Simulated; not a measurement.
The gradient vanishes at this geometry of GeF4.

```xyz
5

Ge     0.0000     0.0000     0.0000
F      1.7153     0.0000     0.0000
F      0.0000     1.7153     0.0000
F     -1.7153     0.0000     0.0000
F      0.0000    -1.7153     0.0000
```
Charge 0, spin multiplicity 1.

Problem. Is this stationary point a minimum or a saddle point for frozen-core MP2/def2-TZVP, restricted as run? Give the evidence from the Hessian.

Solution. First-order saddle, 187i cm⁻¹. Vibrational wavenumbers (cm⁻¹): 187i, 290, 344, 344, 387, 621 (the lowest ones). The lowest imaginary mode moves mainly F2, F3, F4, F5. Stepping along it and relaxing lowers the energy by 204.2 kJ/mol: the bonds are kept, in a shape that is tetrahedral (that point against this one: sorted bond angles differing by up to 71°), and the point group is then Td (minimum).
